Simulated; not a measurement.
Values are calculated unless marked as measured or tabulated.
Species: Pu II. Configuration: [Hg] 5f6 6p4 7s1 7p2 (not the ground configuration). Level of theory: scalar-relativistic Kohn-Sham, BLYP, spin-polarised, spherical densities, finite nucleus; open shells are filled with parallel spins first (spin-orbit coupling, left out, can overturn this in heavy ions); Fermi nuclear charge, rms radius 5.8948 fm (a radial shooting solver on a logarithmic mesh with Libxc functionals).

Unscreened Slater integrals over Kohn-Sham orbitals (cm^-1). They are taken over the spin-up orbitals.

| integral | value |
|---|---|
| F0(7p,7p) | 46461 |
| F2(7p,7p) | 25818 |
| F0(7p,7s) | 51343 |
| G1(7p,7s) | 29530 |
| F0(7p,5f) | 59257 |
| F2(7p,5f) | 11734 |
| G2(7p,5f) | 3082.8 |
| G4(7p,5f) | 2806.1 |
| F0(7p,6p) | 57795 |
| F2(7p,6p) | 15299 |
| G0(7p,6p) | 2669.8 |
| G2(7p,6p) | 3767.6 |
| F0(7s,7s) | 59453 |
| F0(7s,5f) | 74163 |
| G3(7s,5f) | 5258.2 |
| F0(7s,6p) | 71752 |
| G1(7s,6p) | 7608.5 |
| F0(5f,5f) | 154220 |
| F2(5f,5f) | 76445 |
| F4(5f,5f) | 49673 |
| F6(5f,5f) | 36359 |
| F0(5f,6p) | 128520 |
| F2(5f,6p) | 59073 |
| G2(5f,6p) | 41122 |
| G4(5f,6p) | 30171 |
| F0(6p,6p) | 116090 |
| F2(6p,6p) | 63722 |

Derived for the open shells (J is the average intra-shell exchange parameter used in DFT+U). 5f: F4/F2 = 0.650, F6/F2 = 0.476, J = (286 F2 + 195 F4 + 250 F6)/6435 = 6315 cm^-1. 6p: J = F2/5 = 12740 cm^-1. 7p: J = F2/5 = 5164 cm^-1.

Timing: the calculation behind this took 0.45 s on one thread (processor not recorded).
